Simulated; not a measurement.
Ga IV, 28 electrons, occupied as [Ar] 3d10. Calculated with a radial shooting solver on a logarithmic mesh with Libxc functionals: scalar-relativistic Kohn-Sham, OLYP, spin-polarised, spherical densities, finite nucleus; Fermi nuclear charge, rms radius 3.9973 fm.

Local quantities along the radius. ELF = 1/(1 + alpha^2) is the electron localisation function; alpha = (tau - tau_W)/tau_unif compares the Pauli kinetic energy density with that of the uniform gas (summed over spins); r v_xc is r times the local exchange-correlation potential of spin up (hartree bohr); -r V(r) is the screened charge that the Kohn-Sham potential of spin up presents (atomic units); 4 pi r^2 rho is in e/bohr. tau is taken from the large components.

| r (bohr) | ELF | alpha | r v_xc | -r V(r) | 4 pi r^2 rho |
|---|---|---|---|---|---|
| 0.002403 | 1.000 | 0.01819 | -0.08013 | 30.72 | 1.477 |
| 0.003129 | 1.000 | 0.01885 | -0.09863 | 30.63 | 2.362 |
| 0.004074 | 1.000 | 0.02005 | -0.1222 | 30.51 | 3.725 |
| 0.005305 | 1.000 | 0.02198 | -0.1516 | 30.36 | 5.773 |
| 0.006908 | 0.999 | 0.02499 | -0.1876 | 30.16 | 8.742 |
| 0.008995 | 0.999 | 0.02974 | -0.2309 | 29.91 | 12.85 |
| 0.01171 | 0.999 | 0.03749 | -0.2815 | 29.58 | 18.17 |
| 0.01525 | 0.997 | 0.05083 | -0.3384 | 29.16 | 24.45 |
| 0.01986 | 0.994 | 0.07554 | -0.3989 | 28.63 | 30.85 |
| 0.02586 | 0.984 | 0.1258 | -0.4577 | 27.96 | 35.93 |
| 0.03367 | 0.946 | 0.2384 | -0.5056 | 27.14 | 37.98 |
| 0.04384 | 0.796 | 0.5062 | -0.5292 | 26.14 | 36.24 |
| 0.05664 | 0.480 | 1.040 | -0.5220 | 24.96 | 32.47 |
| 0.07375 | 0.291 | 1.562 | -0.5369 | 23.55 | 30.47 |
| 0.09603 | 0.396 | 1.235 | -0.6558 | 22.00 | 33.99 |
| 0.125 | 0.672 | 0.6992 | -0.7841 | 20.22 | 41.09 |
| 0.1628 | 0.800 | 0.5005 | -0.8893 | 18.24 | 43.65 |
| 0.212 | 0.707 | 0.6434 | -0.9113 | 16.11 | 36.11 |
| 0.2761 | 0.326 | 1.437 | -0.8052 | 13.79 | 24.79 |
| 0.3595 | 0.258 | 1.698 | -0.8722 | 11.54 | 21.36 |
| 0.4681 | 0.599 | 0.8184 | -1.050 | 9.337 | 25.49 |
| 0.6095 | 0.768 | 0.5492 | -1.173 | 7.297 | 25.95 |
| 0.7936 | 0.732 | 0.6047 | -1.161 | 5.692 | 18.56 |
| 1.033 | 0.530 | 0.9411 | -0.9922 | 4.603 | 9.362 |
| 1.335 | 0.238 | 1.788 | -0.7044 | 3.907 | 3.590 |
| 1.738 | 0.063 | 3.856 | -0.4855 | 3.536 | 1.025 |
| 2.263 | 0.012 | 9.235 | -0.5632 | 3.572 | 0.2183 |
| 2.947 | 0.001 | 29.59 | -0.5707 | 3.571 | 0.02868 |
| 3.838 | 0.000 | 163.2 | -0.2163 | 3.216 | 0.001681 |

On this mesh the ELF has minima near r = 0.074, 0.31 bohr, which separate the shells, and maxima near 0.16 (0.80), 0.69 (0.77).

Self-consistent cycle (total energy in hartree, residual of the potential): 1: -1933.147292, 1e+01; 2: -1940.242583, 5e+00; 3: -1942.462891, 9e-01; 4: -1942.478251, 1e+00; 5: -1942.657506, 1e-01; 6: -1942.661863, 4e-02; 7: -1942.662196, 7e-03; 8: -1942.662206, 7e-04; 9: -1942.662206, 2e-04; 10: -1942.662206, 1e-05; 11: -1942.662206, 5e-06; 12: -1942.662206, 5e-07; 13: -1942.662206, 7e-09; 14: -1942.662206, 3e-09.

Timing: the run behind this took 0.14 s of wall time on one thread (processor not recorded).
